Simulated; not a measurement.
Ionisation ladder of ruthenium, from Ru XXIII to Ru XLIV. Each ion is in the ground configuration listed by NIST, and IE = E(next ion) - E(this ion), with E = 0 for the bare nucleus. All-electron calculation, Dirac Kohn-Sham, PBE, spin-unpolarised, spherical densities, finite nucleus; open shells fill j = l - 1/2 first; Fermi nuclear charge, rms radius 4.4809 fm. Program: a radial shooting solver on a logarithmic mesh with Libxc functionals.

species     configuration  IE, Delta-SCF (eV)  <r> HOMO (bohr)  IE, NIST (eV)       kind  error (eV)
Ru XXIII         [Ar] 3d4              1047.1            0.336           1048     theory        -0.9
Ru XXIV          [Ar] 3d3              1114.7            0.331           1115     theory        -0.3
Ru XXV           [Ar] 3d2              1183.8            0.326           1187     theory        -3.2
Ru XXVI          [Ar] 3d1              1254.3            0.321           1253     theory        +1.3
Ru XXVII             [Ar]              1450.8            0.357           1447  semi-emp.        +3.8
Ru XXVIII    [Ne] 3s2 3p5              1515.1            0.354           1507  semi-emp.        +8.4
Ru XXIX      [Ne] 3s2 3p4              1580.0            0.351           1577  semi-emp.        +3.0
Ru XXX       [Ne] 3s2 3p3              1645.4            0.348           1659  semi-emp.       -13.6
Ru XXXI      [Ne] 3s2 3p2              1744.3            0.338           1743  semi-emp.        +1.3
Ru XXXII     [Ne] 3s2 3p1              1811.9            0.335           1794  semi-emp.       +17.9
Ru XXXIII        [Ne] 3s2              1951.9            0.348           1949  semi-emp.        +2.9
Ru XXXIV         [Ne] 3s1              2015.9            0.345         2013.0  semi-emp.        +2.8
Ru XXXV              [Ne]              4759.8            0.125           4758  semi-emp.        +1.8
Ru XXXVI     [He] 2s2 2p5              4945.6            0.124           4939  semi-emp.        +6.6
Ru XXXVII    [He] 2s2 2p4              5133.4            0.123           5136  semi-emp.        -2.6
Ru XXXVIII   [He] 2s2 2p3              5323.0            0.122           5330  semi-emp.        -7.0
Ru XXXIX     [He] 2s2 2p2              5667.6            0.116           5647  semi-emp.       +20.6
Ru XL        [He] 2s2 2p1              5866.6            0.115           5861  semi-emp.        +5.6
Ru XLI           [He] 2s2              6152.7            0.136           6137  semi-emp.       +15.7
Ru XLII          [He] 2s1              6310.6            0.135         6311.7     theory        -1.1
Ru XLIII             [He]               26340           0.0332        26229.9     theory      +109.9
Ru XLIV               1s1               26985           0.0330        27033.6     theory       -48.4

Reference values: NIST Atomic Spectra Database (exp. = measured, semi-emp. = semi-empirical, theory = theoretical value adopted there). Errors are taken from the NIST values before rounding. The ionisation energy per charge of the ion left behind rises most, in proportion, at Ru XLIII ([He]), from 150.25 to 612.55 eV. Against the entries that are not theoretical the mean signed error is +0.2 % and the largest +1.0 %. Spin polarisation and multiplet splitting are left out, so open shells lie too high by an amount that depends on their filling.

Beside tabulated values, note that spin-unpolarised runs miss the spin-polarisation part of the exchange energy of open shells.

Time and hardware: 22 timed runs behind this took 0.02 to 0.07 s of wall time each (median 0.04 s), on one thread (processor not recorded).
